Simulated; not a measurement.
Polarisability of neutral bohrium, [Rn] 5f14 6d5 7s2, at imaginary frequency. Method: non-relativistic Kohn-Sham, LDA (Slater exchange, Perdew-Wang correlation), spin-unpolarised, spherical densities, point nucleus; relativity is left out, which matters for an element this heavy; computed with a radial shooting solver on a logarithmic mesh with Libxc functionals. Response by self-consistent Sternheimer equations with the Hartree and adiabatic LDA kernel.

| w (hartree) | alpha1(iw) (bohr^3) |
|---|---|
| 0.00266 | 100.4 |
| 0.0143 | 99.55 |
| 0.0360 | 95.27 |
| 0.0697 | 84.01 |
| 0.118 | 65.90 |
| 0.186 | 46.64 |
| 0.280 | 31.27 |
| 0.413 | 20.60 |
| 0.605 | 13.44 |
| 0.892 | 8.574 |
| 1.35 | 5.204 |
| 2.12 | 2.901 |
| 3.59 | 1.421 |
| 6.94 | 0.5537 |
| 17.5 | 0.1278 |

Static values: alpha1 = 100.4 bohr^3 (14.88 angstrom^3; uncoupled 213.0). C6 = 1395, triple-dipole C9 = 96360 atomic units. One-pole (London) frequency 4 C6 / (3 alpha1^2) = 0.185 hartree, against 0.171 for minus the highest occupied eigenvalue. The dipole shielding factor is 1.000, as the force sum rule N/Z = 1.000 demands. Recommended static value: 38 bohr^3 (Schwerdtfeger and Nagle, 2023 table).

Beside tabulated values, note that spin-unpolarised runs miss the spin-polarisation part of the exchange energy of open shells.

Time and hardware: the run behind this needed 3.8 s of wall time on one thread (processor not recorded).
